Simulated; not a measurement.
Ideal-gas functions of ClH4N2Si (`[NH][SiH](N)Cl`) radical at 600 K and 1 bar, from a frequency run at PBE0-D4/def2-TZVP.

Molar mass 95.58 g/mol, point group C1 (symmetry number 1), electronic degeneracy 2, moments of inertia 77.796, 150.612, 203.391 u Å². Harmonic wavenumbers (cm⁻¹, unscaled): 166, 177, 232, 283, 301, 348, 514, 698, 747, 817, 867, 895, 937, 1576, 2285, 3496, 3615, 3713.

Use S(trans) = R[1.5 ln M + 2.5 ln T − 1.1517]; rotational temperatures θ = 24.2544 K / I; S(rot) = R[ln(√π/σ · √(T³/θAθBθC)) + 1.5]; for each mode x = 1.438777 ν̃/T, S = R[x/(eˣ − 1) − ln(1 − e⁻ˣ)] and H = RT x/(eˣ − 1); 1 cm⁻¹ = 0.0119627 kJ/mol; R = 8.31446 J/(mol·K).

Problem. By hand: the entropy, in J/(mol·K).

Solution. Translation 180.3. Rotation: θ = 0.3118, 0.161, 0.1193 K, giving 118.3. Vibration, mode by mode: 16.03, 15.50, 13.30, 11.70, 11.20, 10.06, 7.08, 4.94, 4.50, 3.94, 3.58, 3.40, 3.14, 0.93, 0.23, 0.02, 0.01, 0.01, in all 109.5. Electronic 5.8. Sum 413.9 J/(mol·K).

Problem. By hand: H − E and G − E in kJ/mol, counted from the electronic energy.

Solution. Zero-point energy ½ × 21667 × 0.0119627 = 129.6; thermal vibration 34.5; translation, rotation and pV give 4 RT = 20.0. H − E = 184.1 kJ/mol, and G − E = 184.1 − 600 × 413.9/1000 = -64.2 kJ/mol.

Vibration gives 26 % of the entropy. The sum counts one conformer and one mirror image; others add a mixing term.

Wall-clock times of runs on this molecule (8 atoms): PBE0-D4/def2-TZVP relaxation, 65 s; PBE0-D4/def2-TZVP vibrational analysis, 86 s. They ran on 4 threads of Arm Neoverse V1. The hosts were shared with other jobs. The program was a development build.
